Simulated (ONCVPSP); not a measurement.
**francium (Fr), ONCV: configuration errors across variants**

ONCVPSP 4.0.1 input, shortened (lines: element, Z, core and valence counts, functional; n l f; lmax; l rc ep ncon nbas qcut; lloc lpopt rc5 dvloc0; l nproj debl; icmod fcfact rcfact), LDA (Perdew-Zunger), fully relativistic:

```
  Fr 87.00   13    3        3      upf
    1    0    2.00
    2    0    2.00
    2    1    6.00
    3    0    2.00
    3    1    6.00
    3    2   10.00
    4    0    2.00
    4    1    6.00
    4    2   10.00
    4    3   14.00
    5    0    2.00
    5    1    6.00
    5    2   10.00
    6    0    2.00
    6    1    6.00
    7    0    1.00
    2
    0    3.25    0.00    3    8    3.30
    1    3.05    0.00    4    7    5.00
    2    3.35    0.37    3    7    2.80
    4    5    2.35   -1.00
    0    2    1.50
    1    2    2.10
    2    1    2.00
    0    0.00    0.00
```

Open shells are filled in proportion to 2j + 1.

In the d channel the program set the typed energies aside and used 0.050 Ha (j = l + 1/2; the other j can differ).

All-electron excitation energies from the reference (eV): (1) 6s2 6p6 7s0 4.194; (2) 6s2 6p6 7s0.5 1.628; (3) 6s2 6p6 7s0 7p1 1.707; (4) 6s1 6p6 7s1 33.383.

Errors AE − PS in meV (a dash: test not solved or not reliable):

```csv
change,(1),(2),(3),(4),bound ghosts,GHOST(+) flags above zero
base,-0.2,0.0,+0.4,-294,none,s
s: qcut 2.1; p: qcut 3.2; d: qcut 1.8,0.0,+0.1,+1.6,-204,none,p3/2
s: qcut 2.4; p: qcut 3.7; d: qcut 2.1,0.0,+0.1,+1.3,-259,none,"s, p3/2"
s: qcut 2.8; p: qcut 4.2; d: qcut 2.4,-0.1,+0.1,+0.9,-294,none,p3/2
s: qcut 3.4; p: qcut 5.2; d: qcut 2.9,-0.2,0.0,+0.4,-288,none,s
s: qcut 3.6; p: qcut 5.5; d: qcut 3.1,-0.2,0.0,+0.3,-278,none,"s, p3/2"
s: qcut 3.9; p: qcut 5.9; d: qcut 3.3,-0.2,0.0,+0.2,-260,none,"s, p3/2"
s: qcut 4.2; p: qcut 6.4; d: qcut 3.6,-0.2,0.0,+0.1,-224,none,"s, p3/2"
s: qcut 4.6; p: qcut 7; d: qcut 3.9,-0.1,0.0,+0.3,-183,none,p3/2
s: qcut 4.8; p: qcut 7.2; d: qcut 4,+0.1,0.0,+18,-91,none,"s, p3/2"
```

**Question.** Give the same row for: s: qcut 3.1; p: qcut 4.7; d: qcut 2.6.

**Answer.** -0.2, 0.0, +0.6, -299; bound ghosts: none; GHOST(+) flags above zero: s.

Timing: 9 timed runs behind this took 5.7 to 6.1 s of wall time each (median 6 s), on one thread (processor not recorded).
